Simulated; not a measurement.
Species: Fr5+. Configuration: [Hg] 6p2.

Method: Dirac Kohn-Sham, exchange-only PBE, spin-unpolarised, spherical densities, finite nucleus; open shells fill j = l - 1/2 first; Fermi nuclear charge, rms radius 5.6951 fm; computed with a radial shooting solver on a logarithmic mesh with Libxc functionals.

Energy parts (Ry):
part                    energy
total              -48615.7611
kinetic             57890.0076
electron-nucleus  -123764.9268
Hartree             18111.0837
exchange             -851.9256

Orbitals (lengths in bohr, moments of r in powers of bohr; <r^-3> diverges for s and p1/2):
[
 {"orbital": "1s1/2", "occ.": "2", "eigenvalue (Ry)": "-7434.727", "<r>": "0.01481", "<1/r>": "111.3", "<r^4>": "2.628e-07", "<r^-3>": "-", "small-component weight": "1.12e-01"},
 {"orbital": "2s1/2", "occ.": "2", "eigenvalue (Ry)": "-1361.977", "<r>": "0.06149", "<1/r>": "27.82", "<r^4>": "0.00003665", "<r^-3>": "-", "small-component weight": "2.61e-02"},
 {"orbital": "2p1/2", "occ.": "2", "eigenvalue (Ry)": "-1311.912", "<r>": "0.05011", "<1/r>": "27.79", "<r^4>": "0.00002126", "<r^-3>": "-", "small-component weight": "2.62e-02"},
 {"orbital": "2p3/2", "occ.": "4", "eigenvalue (Ry)": "-1098.109", "<r>": "0.05966", "<1/r>": "21.36", "<r^4>": "0.00003694", "<r^-3>": "28880", "small-component weight": "2.26e-02"},
 {"orbital": "3s1/2", "occ.": "2", "eigenvalue (Ry)": "-338.7461", "<r>": "0.1599", "<1/r>": "10.17", "<r^4>": "0.001311", "<r^-3>": "-", "small-component weight": "8.87e-03"},
 {"orbital": "3p1/2", "occ.": "2", "eigenvalue (Ry)": "-315.8285", "<r>": "0.1506", "<1/r>": "10.09", "<r^4>": "0.001122", "<r^-3>": "-", "small-component weight": "8.83e-03"},
 {"orbital": "3p3/2", "occ.": "4", "eigenvalue (Ry)": "-267.3170", "<r>": "0.1679", "<1/r>": "8.398", "<r^4>": "0.001681", "<r^-3>": "6991", "small-component weight": "7.78e-03"},
 {"orbital": "3d3/2", "occ.": "4", "eigenvalue (Ry)": "-229.9493", "<r>": "0.1453", "<1/r>": "8.301", "<r^4>": "0.001082", "<r^-3>": "1236", "small-component weight": "7.67e-03"},
 {"orbital": "3d5/2", "occ.": "6", "eigenvalue (Ry)": "-219.8376", "<r>": "0.1505", "<1/r>": "7.941", "<r^4>": "0.001217", "<r^-3>": "980.8", "small-component weight": "7.40e-03"},
 {"orbital": "4s1/2", "occ.": "2", "eigenvalue (Ry)": "-84.78295", "<r>": "0.3501", "<1/r>": "4.345", "<r^4>": "0.02757", "<r^-3>": "-", "small-component weight": "3.14e-03"},
 {"orbital": "4p1/2", "occ.": "2", "eigenvalue (Ry)": "-74.60642", "<r>": "0.3495", "<1/r>": "4.237", "<r^4>": "0.02851", "<r^-3>": "-", "small-component weight": "3.04e-03"},
 {"orbital": "4p3/2", "occ.": "4", "eigenvalue (Ry)": "-62.33164", "<r>": "0.3849", "<1/r>": "3.654", "<r^4>": "0.04155", "<r^-3>": "1782", "small-component weight": "2.64e-03"},
 {"orbital": "4d3/2", "occ.": "4", "eigenvalue (Ry)": "-45.82412", "<r>": "0.3850", "<1/r>": "3.467", "<r^4>": "0.04553", "<r^-3>": "291.1", "small-component weight": "2.43e-03"},
 {"orbital": "4d5/2", "occ.": "6", "eigenvalue (Ry)": "-43.53964", "<r>": "0.3959", "<1/r>": "3.341", "<r^4>": "0.05072", "<r^-3>": "225.2", "small-component weight": "2.33e-03"},
 {"orbital": "4f5/2", "occ.": "6", "eigenvalue (Ry)": "-21.95795", "<r>": "0.3943", "<1/r>": "3.044", "<r^4>": "0.06251", "<r^-3>": "52.94", "small-component weight": "1.98e-03"},
 {"orbital": "4f7/2", "occ.": "8", "eigenvalue (Ry)": "-21.39755", "<r>": "0.4000", "<1/r>": "2.997", "<r^4>": "0.06603", "<r^-3>": "49.87", "small-component weight": "1.94e-03"},
 {"orbital": "5s1/2", "occ.": "2", "eigenvalue (Ry)": "-19.96420", "<r>": "0.7502", "<1/r>": "1.875", "<r^4>": "0.5606", "<r^-3>": "-", "small-component weight": "9.34e-04"},
 {"orbital": "5p1/2", "occ.": "2", "eigenvalue (Ry)": "-16.21828", "<r>": "0.7883", "<1/r>": "1.761", "<r^4>": "0.7042", "<r^-3>": "-", "small-component weight": "8.45e-04"},
 {"orbital": "5p3/2", "occ.": "4", "eigenvalue (Ry)": "-13.57836", "<r>": "0.8701", "<1/r>": "1.548", "<r^4>": "1.046", "<r^-3>": "380.6", "small-component weight": "7.13e-04"},
 {"orbital": "5d3/2", "occ.": "4", "eigenvalue (Ry)": "-8.14559", "<r>": "1.008", "<1/r>": "1.310", "<r^4>": "2.055", "<r^-3>": "48.20", "small-component weight": "5.31e-04"},
 {"orbital": "5d5/2", "occ.": "6", "eigenvalue (Ry)": "-7.77437", "<r>": "1.038", "<1/r>": "1.265", "<r^4>": "2.318", "<r^-3>": "36.75", "small-component weight": "5.03e-04"},
 {"orbital": "6s1/2", "occ.": "2", "eigenvalue (Ry)": "-5.55078", "<r>": "1.666", "<1/r>": "0.7896", "<r^4>": "13.40", "<r^-3>": "-", "small-component weight": "2.22e-04"},
 {"orbital": "6p1/2", "occ.": "2", "eigenvalue (Ry)": "-4.49689", "<r>": "1.848", "<1/r>": "0.7050", "<r^4>": "20.61", "<r^-3>": "-", "small-component weight": "1.81e-04"},
 {"orbital": "6p3/2", "occ.": "0", "eigenvalue (Ry)": "-4.03506", "<r>": "2.028", "<1/r>": "0.6334", "<r^4>": "29.57", "<r^-3>": "67.06", "small-component weight": "1.54e-04"}
]

The highest occupied level is 6p1/2 at -61.183 eV. Summed over all electrons, <r^2> = 37.98 bohr^2, which gives a Langevin (diamagnetic) susceptibility term of -30.1 x 10^-6 cm^3/mol. The density falls to 0.001 e/bohr^3 at r = 3.30 bohr. For comparison, the ionisation energy in NIST's Atomic Spectra Database is 67 eV (theoretical). In exact Kohn-Sham theory the highest level is minus the ionisation energy, but local and semilocal functionals leave it too shallow, through self-interaction and a potential that decays too fast; potentials with the right tail come closer. The electron density at the nucleus is 4.087e+06 e/bohr^3.

Beside tabulated values, note that spin-unpolarised runs miss the spin-polarisation part of the exchange energy of open shells.

The calculation behind this took 0.18 s of wall time on one thread (processor not recorded).
